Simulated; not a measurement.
Results at the PBE0-D4/def2-TZVP geometry: size of the dipole moment (B3LYP/def2-TZVPP) 1.52 D; HOMO energy (PBE/def2-TZVPP) -4.27 eV; HOMO–LUMO gap (PBE0/def2-TZVPP) 2.77 eV.

Each molecule was computed in one conformer, which needn't be the lowest.

Problem. Which molecule gave them?
A. `NC(O)=C=[Se]`
B. `N=C1OC[Se]1`
C. `[BH2][AlH][SiH3]`
D. `S=C[SiH2]S`

Solution. A. The others give `S=C[SiH2]S`: 0.58, -5.35, 3.62; `[BH2][AlH][SiH3]`: 0.63, -6.15, 4.78; `N=C1OC[Se]1`: 2.75, -5.91, 5.62.

B3LYP here is the variant with VWN-RPA as its local correlation; programs differ in this.

Wall-clock times of runs on species here: PBE0-D4/def2-TZVP vibrational analysis (2 runs), 57 s to 2.1 min each. They ran on 2 threads of AMD EPYC 9B14 or Arm Neoverse V2. Shared hosts; development build.
